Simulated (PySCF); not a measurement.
Isomers of C7H10FNSi.

All values: PBE0/pcSseg-1 (PySCF) at GFN2-xTB geometries, gas phase, one conformer each.

Task: Rank by the lowest Hirshfeld charge on any atom, highest value first.
A. `[CH:1]#[C:2][Si@@:3]([F:4])([C:5]#[C:6][CH3:7])[N:8]([CH3:9])[CH3:10]` with C2–Si3–N8–C9 154°
B. `[N:1]#[C:2][C@@H:3]1[CH2:4][CH2:5][SiH2:6][CH2:7]/[C:8]1=[CH:9]/[F:10]` with C2–C3–C4–C5 -57°, C3–C4–C5–Si6 -57°, C4–C5–Si6–C7 45°, C5–Si6–C7–C8 -45°
C. `C/N=C\C#C[C@@]1([SiH3])C[C@H]1F`

Result: C (-0.144 e), A (-0.194 e), B (-0.225 e).

Task: Rank by HOMO energy, highest first.
A. `[CH:1]#[C:2][CH2:3][C@@:4]([F:5])([CH2:6][C:7]#[N:8])[SiH2:9][CH3:10]` with C2–C3–C4–F5 -62°, C3–C4–C6–C7 68°, C3–C4–Si9–C10 -173°
B. `C/N=C\C#C[C@@]1([SiH3])C[C@H]1F`
C. `[CH3:1][C@@H:2]1[CH2:3][C@H:4]([C:5]#[N:6])/[C:7](=[CH:8]/[F:9])[SiH2:10]1` with C1–C2–C3–C4 -167°, C2–C3–C4–C5 169°, C3–C4–C7–C8 152°, C4–C7–Si10–C2 2°
D. `[CH:1]#[C:2][Si@@:3]([F:4])([C:5]#[C:6][CH3:7])[N:8]([CH3:9])[CH3:10]` with C2–Si3–N8–C9 154°
E. `[CH3:1][CH:2]([CH3:3])[C@:4]1([F:5])[SiH2:6][CH:7]=[C:8]1[C:9]#[N:10]` with C1–C2–C4–F5 67°

Result: D (-6.53 eV), B (-7.19 eV), C (-7.79 eV), A (-8.14 eV), E (-8.30 eV).

Task: Rank by dipole moment, highest first.
A. `C/N=C\C#C[C@@]1([SiH3])C[C@H]1F`
B. `[CH:1]#[C:2][Si@@:3]([F:4])([C:5]#[C:6][CH3:7])[N:8]([CH3:9])[CH3:10]` with C2–Si3–N8–C9 154°
C. `[CH:1]#[C:2][CH2:3][C@@:4]([F:5])([CH2:6][C:7]#[N:8])[SiH2:9][CH3:10]` with C2–C3–C4–F5 -62°, C3–C4–C6–C7 68°, C3–C4–Si9–C10 -173°
D. `[N:1]#[C:2][C@@H:3]1[CH2:4][CH2:5][SiH2:6][CH2:7]/[C:8]1=[CH:9]/[F:10]` with C2–C3–C4–C5 -57°, C3–C4–C5–Si6 -57°, C4–C5–Si6–C7 45°, C5–Si6–C7–C8 -45°
E. `[CH3:1][CH:2]([CH3:3])[C@:4]1([F:5])[SiH2:6][CH:7]=[C:8]1[C:9]#[N:10]` with C1–C2–C4–F5 67°
F. `[CH3:1]/[CH:2]=[C:3]1\[SiH2:4][C@@H:5]([CH2:6][C:7]#[N:8])[C@@H:9]1[F:10]` with Si4–C5–C6–C7 -67°, C2–C3–Si4–C5 -163°, C3–Si4–C5–C6 -129°, Si4–C5–C9–F10 132°, C2–C3–C9–C5 162°

Result: E (4.61 D), F (4.22 D), A (3.80 D), D (3.47 D), B (2.90 D), C (2.16 D).

All values together:

```json
{"SMILES": "C/C=C1\\[SiH2][C@@H](CC#N)[C@@H]1F", "μ (D)": "4.22", "HOMO (eV)": "-7.73", "LUMO (eV)": "-0.94", "lowest IAO charge (e)": "-0.421 (C)", "highest IAO charge (e)": "+0.703 (Si)", "lowest Hirshfeld charge (e)": "-0.233 (N)", "highest Hirshfeld charge (e)": "+0.338 (Si)"}
{"SMILES": "C#C[Si@@](F)(C#CC)N(C)C", "μ (D)": "2.90", "HOMO (eV)": "-6.53", "LUMO (eV)": "-0.53", "lowest IAO charge (e)": "-0.527 (F)", "highest IAO charge (e)": "+1.436 (Si)", "lowest Hirshfeld charge (e)": "-0.194 (F/C)", "highest Hirshfeld charge (e)": "+0.491 (Si)"}
{"SMILES": "C#CC[C@@](F)(CC#N)[SiH2]C", "μ (D)": "2.16", "HOMO (eV)": "-8.14", "LUMO (eV)": "0.34", "lowest IAO charge (e)": "-0.716 (C)", "highest IAO charge (e)": "+0.746 (Si)", "lowest Hirshfeld charge (e)": "-0.219 (N)", "highest Hirshfeld charge (e)": "+0.337 (Si)"}
{"SMILES": "C/N=C\\C#C[C@@]1([SiH3])C[C@H]1F", "μ (D)": "3.80", "HOMO (eV)": "-7.19", "LUMO (eV)": "-1.04", "lowest IAO charge (e)": "-0.312 (C)", "highest IAO charge (e)": "+0.630 (Si)", "lowest Hirshfeld charge (e)": "-0.144 (N)", "highest Hirshfeld charge (e)": "+0.329 (Si)"}
{"SMILES": "N#C[C@@H]1CC[SiH2]C/C1=C/F", "μ (D)": "3.47", "HOMO (eV)": "-7.23", "LUMO (eV)": "-0.25", "lowest IAO charge (e)": "-0.546 (C)", "highest IAO charge (e)": "+0.760 (Si)", "lowest Hirshfeld charge (e)": "-0.225 (N)", "highest Hirshfeld charge (e)": "+0.347 (Si)"}
{"SMILES": "C[C@@H]1C[C@H](C#N)/C(=C/F)[SiH2]1", "μ (D)": "3.87", "HOMO (eV)": "-7.79", "LUMO (eV)": "-0.69", "lowest IAO charge (e)": "-0.411 (C)", "highest IAO charge (e)": "+0.738 (Si)", "lowest Hirshfeld charge (e)": "-0.229 (N)", "highest Hirshfeld charge (e)": "+0.339 (Si)"}
{"SMILES": "CC(C)[C@]1(F)[SiH2]C=C1C#N", "μ (D)": "4.61", "HOMO (eV)": "-8.30", "LUMO (eV)": "-2.01", "lowest IAO charge (e)": "-0.419 (C)", "highest IAO charge (e)": "+0.720 (Si)", "lowest Hirshfeld charge (e)": "-0.199 (N)", "highest Hirshfeld charge (e)": "+0.352 (Si)"}
```

Conformers: `[CH3:1]/[CH:2]=[C:3]1\[SiH2:4][C@@H:5]([CH2:6][C:7]#[N:8])[C@@H:9]1[F:10]` with Si4–C5–C6–C7 -67°, C2–C3–Si4–C5 -163°, C3–Si4–C5–C6 -129°, Si4–C5–C9–F10 132°, C2–C3–C9–C5 162°; `[CH:1]#[C:2][Si@@:3]([F:4])([C:5]#[C:6][CH3:7])[N:8]([CH3:9])[CH3:10]` with C2–Si3–N8–C9 154°; `[CH:1]#[C:2][CH2:3][C@@:4]([F:5])([CH2:6][C:7]#[N:8])[SiH2:9][CH3:10]` with C2–C3–C4–F5 -62°, C3–C4–C6–C7 68°, C3–C4–Si9–C10 -173°; `[N:1]#[C:2][C@@H:3]1[CH2:4][CH2:5][SiH2:6][CH2:7]/[C:8]1=[CH:9]/[F:10]` with C2–C3–C4–C5 -57°, C3–C4–C5–Si6 -57°, C4–C5–Si6–C7 45°, C5–Si6–C7–C8 -45°; `[CH3:1][C@@H:2]1[CH2:3][C@H:4]([C:5]#[N:6])/[C:7](=[CH:8]/[F:9])[SiH2:10]1` with C1–C2–C3–C4 -167°, C2–C3–C4–C5 169°, C3–C4–C7–C8 152°, C4–C7–Si10–C2 2°; `[CH3:1][CH:2]([CH3:3])[C@:4]1([F:5])[SiH2:6][CH:7]=[C:8]1[C:9]#[N:10]` with C1–C2–C4–F5 67°.

Timing: 7 timed runs behind this (PBE0/pcSseg-1 NMR shielding; inputs of 20 atoms) needed 52 s to 2.1 min of wall time each (median 89 s), on one thread of various Arm Neoverse processors. The hosts were shared with other jobs.
